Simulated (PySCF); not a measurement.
Molecule: `[SH][GeH2][C](C)(C)C`, C₄H₁₂GeS.

Bonds (- single, = double, # triple, : aromatic): C1-C2, C2-C3, C2-C4, C2-Ge5, Ge5-S6. C1 carries H7, H8, H9; C3 carries H10, H11, H12; C4 carries H13, H14, H15; Ge5 carries H16, H17; S6 carries H18.

Geometry PBE0-D3(BJ)/def2-SVP throughout; GIAO in PySCF, gas phase, one conformer, non-relativistic; equivalent atoms averaged; basis pcSseg-1.

Q: How do the absolute shieldings σ depend on the functional? (ppm; last column core-seconds on shared hosts with different chips, so compare them loosely)

A: 
| functional | kind | C1/C3/C4 | C2 | Ge5 | S6 | H16/H17 | H7/H8/H9/H10/H11/H12/H13/H14/H15 | H18 | core-s |
| --- | --- | --- | --- | --- | --- | --- | --- | --- | --- |
| HF | Hartree–Fock | 165.9 | 176.4 | 1544.3 | 810.9 | 27.58 | 30.70 | 31.76 | 15 |
| LDA | LDA | 152.1 | 148.5 | 1275.8 | 733.6 | 25.83 | 29.72 | 30.53 | 34 |
| PBE | GGA | 152.1 | 150.0 | 1314.5 | 734.5 | 26.50 | 30.10 | 31.23 | 41 |
| BLYP | GGA | 146.9 | 143.3 | 1286.5 | 708.7 | 26.74 | 30.25 | 31.60 | 43 |
| BP86 | GGA | 151.6 | 148.6 | 1306.8 | 730.3 | 26.52 | 30.14 | 31.30 | 40 |
| OPBE | GGA | 159.2 | 159.1 | 1345.0 | 755.3 | 26.65 | 30.16 | 31.21 | 41 |
| KT2 | GGA | 155.5 | 153.1 | 1385.1 | 752.0 | 26.51 | 30.05 | 31.19 | 60 |
| KT3 | GGA | 155.6 | 154.1 | 1378.7 | 744.9 | 26.89 | 30.23 | 31.51 | 65 |
| B97-D | GGA | 151.6 | 148.4 | 1309.5 | 723.0 | 26.76 | 30.28 | 31.51 | 61 |
| B3LYP | global hybrid | 151.5 | 151.0 | 1340.0 | 734.7 | 26.87 | 30.30 | 31.57 | 54 |
| PBE0 | global hybrid | 157.2 | 158.9 | 1379.5 | 764.6 | 26.72 | 30.20 | 31.26 | 36 |
| mPW1PW91 | global hybrid | 156.5 | 157.9 | 1373.1 | 759.0 | 26.78 | 30.25 | 31.34 | 53 |
| WP04 | global hybrid | 145.4 | 141.2 | 1321.6 | 693.5 | 27.53 | 30.51 | 32.02 | 41 |
| B97-2 | global hybrid | 156.8 | 157.6 | 1370.6 | 755.5 | 26.87 | 30.29 | 31.42 | 33 |
| BHandHLYP | global hybrid | 157.2 | 161.0 | 1419.0 | 766.4 | 27.10 | 30.40 | 31.58 | 32 |
| CAM-B3LYP | range-separated hybrid | 155.3 | 157.5 | 1361.4 | 753.6 | 26.85 | 30.27 | 31.47 | 48 |
| wB97X-D | range-separated hybrid | 157.5 | 160.7 | 1378.3 | 764.8 | 26.89 | 30.32 | 31.45 | 48 |
| LC-wPBE | range-separated hybrid | 162.8 | 168.5 | 1390.5 | 784.3 | 26.90 | 30.30 | 31.33 | 56 |

Q: Which nucleus moves most, in ppm?

A: Ge5 (germanium bonded to C, S, 2 H): from 1275.8 ppm with LDA to 1544.3 ppm with HF. The smallest spread is 0.98 ppm, at H7/H8/H9/H10/H11/H12/H13/H14/H15. Proton shifts span only some 12 ppm, so a few tenths of a ppm matter as much there as several ppm in carbon.

Relativistic effects, spin–orbit coupling among them, are left out; they matter for Ge and for the light atoms bonded to it.

Hardware for the timed runs behind this: one thread of Arm Neoverse V2 (where recorded). Some machines were shared with other jobs.
